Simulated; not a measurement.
Reactions of FH5OSi2 (`O[SiH2][SiH2]F`).

Isolated molecules relaxed with PBE0-D4/def2-TZVP; ΔE leaves out vibrations. CCSD(T)/CBS is the MP2 limit (def2-TZVPP, def2-QZVPP) plus CCSD(T) − MP2 in def2-TZVPP, frozen cores. This one scheme is used for every species. Functionals use def2-TZVPP. For Ge, Se outer-core shells are correlated without core-valence functions, which leaves a few kJ/mol of doubt a bond. Scalar relativity is left out up to krypton. Each species was taken in one conformer, which may not be the lowest.

| reaction | PBE0-D4 (kJ/mol) | B2PLYP (kJ/mol) | ωB97M-V (kJ/mol) |
| --- | --- | --- | --- |
| `O[SiH2][SiH2]F` + `CO[SiH](O)O` → `CO[SiH](O)O[SiH2]O` + `F[SiH3]` | -133 | -152 | -154 |
| `O[SiH2][SiH2]F` + GeH₄ → `O[SiH2][SiH2][GeH3]` + H–F | 79 | 104 | 98 |
| `O[SiH2][SiH2]F` + `N[SiH2][AlH2]` → `O[SiH2]N[SiH2][AlH2]` + `F[SiH3]` | -80 | -95 | -97 |
| `O[SiH2][SiH2]F` + `OC(O)F` → `O[SiH2]OC(O)F` + `F[SiH3]` | -114 | -135 | -136 |
| `O[SiH2][SiH2]F` + `C=C[SiH](O)O` → `C=C[SiH](O)O[SiH2]O` + `F[SiH3]` | -131 | -148 | -151 |
| `O[SiH2][SiH2]F` + `O[SiH](O)O` → `O[SiH](O)O[SiH2]F` + `O[SiH3]` | -127 | -148 | -147 |
| `O[SiH2][SiH2]F` + H₂Se → `O[SiH2][SiH2][SeH]` + H–F | 38 | 62 | 54 |
| `O[SiH2][SiH2]F` + `O[SiH2][SiH](O)Cl` → `O[SiH2][SiH3]` + `O[Si@H](Cl)[Si@@H](O)F` | -35 | -31 | -34 |

Problem. Give the CCSD(T)/CBS values in the same order. (Estimate.)

Solution. The program gave: -152, 90, -95, -132, -148, -146, 47, -32 kJ/mol.

Largest T1 diagnostic: 0.012, for `O[SiH2][SiH3]`.

Wall-clock times of runs on species here (2 to 15 atoms): PBE0-D4/def2-TZVPP single point (21 runs), 0.15 to 6.5 s each on 2 to 4 threads, plus one NVIDIA H100 GPU for 2 of the runs; PBE0-D4/def2-TZVP vibrational analysis (13 runs), 1.2 s to 3.6 min each on 2 to 4 threads. They ran on various AMD EPYC, Arm Neoverse and Intel Xeon processors (where recorded). Some hosts and some GPUs were shared, and the program was a development build.
